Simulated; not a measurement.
Reactions of CH₆BClOSn (`[BH2][SnH]([Cl])[O]C`).

Isolated molecules relaxed with PBE0-D4/def2-TZVP; ΔE leaves out vibrations. CCSD(T)/CBS is the MP2 limit (def2-TZVPP, def2-QZVPP) plus CCSD(T) − MP2 in def2-TZVPP, frozen cores. This one scheme is used for every species, atoms too. Functionals use def2-TZVPP. Open shells (•) are unrestricted, without spin–orbit coupling. Spin–orbit coupling would lower the free atoms: a little for B, C, Cl, O; strongly for Sn. def2 core potentials past Kr. Bonds to Ge, Sn are less sure, by a few kJ/mol each and by 10 to 20 or more in all where they break to atoms, as the def2 sets lack core-valence functions. Scalar relativity is left out up to krypton. Each species was taken in one conformer, which may not be the lowest.

```csv
reaction,r2SCAN-D4 (eV),CCSD(T)/CBS(def2) (eV)
`[BH2][SnH]([Cl])[O]C` + `N[SiH2]F` → `B[SiH2]N` + `C[O][SnH]([F])[Cl]`,1.17,1.25
`[BH2][SnH]([Cl])[O]C` + `CS[Si](F)(F)F` → `C[O][SnH]([Cl])[S]C` + `B[Si](F)(F)F`,0.17,0.11
`[BH2][SnH]([Cl])[O]C` + `O[SiH3]` → `C[O][SnH]([Cl])[O][SiH3]` + BH₃,-0.45,-0.52
`[BH2][SnH]([Cl])[O]C` + HCl → `C[O][SnH]([Cl])[Cl]` + BH₃,-0.97,-0.96
`[BH2][SnH]([Cl])[O]C` + H₂O → `C[O][SnH]([OH])[Cl]` + BH₃,-0.27,-0.25
`[BH2][SnH]([Cl])[O]C` → B• + C• + Cl• + 6 H• + O• + Sn•,36.95,36.98
`[BH2][SnH]([Cl])[O]C` + H₂S → `C[O][SnH]([SH])[Cl]` + BH₃,-0.70,-0.70
`[BH2][SnH]([Cl])[O]C` + `[CH3][GeH]([OH])[F]` → `C[O][SnH]([OH])[Cl]` + `[BH2][GeH]([CH3])[F]`,0.32,0.31
`[BH2][SnH]([Cl])[O]C` → BH₃ + `C[O][Sn][Cl]`,-0.53,-0.50
`[BH2][SnH]([Cl])[O]C` + CH₃NH₂ → `C[NH][SnH]([Cl])[O]C` + BH₃,0.03,-0.05
```

Largest T1 diagnostic: 0.017, for `C[O][Sn][Cl]`.

Wall-clock times of runs on species here (2 to 14 atoms): PBE0-D4/def2-TZVPP single point (21 runs), 0.2 to 10 s each on 2 to 4 threads, plus one NVIDIA H100 GPU for 3 of the runs; PBE0-D4/def2-TZVP vibrational analysis (15 runs), 0.8 s to 3.1 min each on 2 to 4 threads. They ran on various AMD EPYC, Arm Neoverse and Intel Xeon processors (where recorded). Some hosts and some GPUs were shared with other jobs. The program was a development build.
